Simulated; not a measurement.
Species: Sb III. Configuration: [Kr] 4d10 5s2 5p1. Calculated with a radial shooting solver on a logarithmic mesh with Libxc functionals: scalar-relativistic Kohn-Sham, PBE, spin-polarised, spherical densities, point nucleus; open shells are filled with parallel spins first (spin-orbit coupling, left out, can overturn this in heavy ions).

Normalised radial functions P(r) = r R(r), r in bohr:

r,5s up,5s down,5p up
0.00288,0.0504,0.0509,0.0022
0.004543,0.0700,0.0707,0.0049
0.007168,0.0914,0.0923,0.0108
0.01131,0.1071,0.1082,0.0230
0.01799,0.1004,0.1014,0.0468
0.02838,0.0472,0.0477,0.0854
0.04478,-0.0616,-0.0623,0.1305
0.07065,-0.1679,-0.1695,0.1412
0.1115,-0.1185,-0.1197,0.0455
0.1773,0.1469,0.1484,-0.1514
0.2797,0.2392,0.2415,-0.1916
0.4413,-0.1743,-0.1763,0.1242
0.6962,-0.3730,-0.3761,0.3369
1.107,0.2780,0.2828,-0.0919
1.747,0.7986,0.8011,-0.6449
2.756,0.5378,0.5333,-0.6359
4.349,0.1190,0.1195,-0.2330
6.917,0.0056,0.0057,-0.0231
10.91,0.0000,0.0000,-0.0004

5s up: eigenvalue -29.825 eV, 4 radial nodes at r = 0.0354, 0.141, 0.378, 0.946 bohr, <r> = 2.09 bohr, 90 % of the charge inside 3.03 bohr. 5s down: eigenvalue -28.935 eV, 4 radial nodes at r = 0.0354, 0.141, 0.378, 0.945 bohr, <r> = 2.08 bohr, 90 % of the charge inside 3.02 bohr. 5p up: eigenvalue -20.514 eV, 3 radial nodes at r = 0.125, 0.383, 1.04 bohr, <r> = 2.49 bohr, 90 % of the charge inside 3.64 bohr.

Timing: the run behind this took 0.24 s (wall time) on one thread of Arm Neoverse V2. The host was shared with other jobs, which can slow a run.
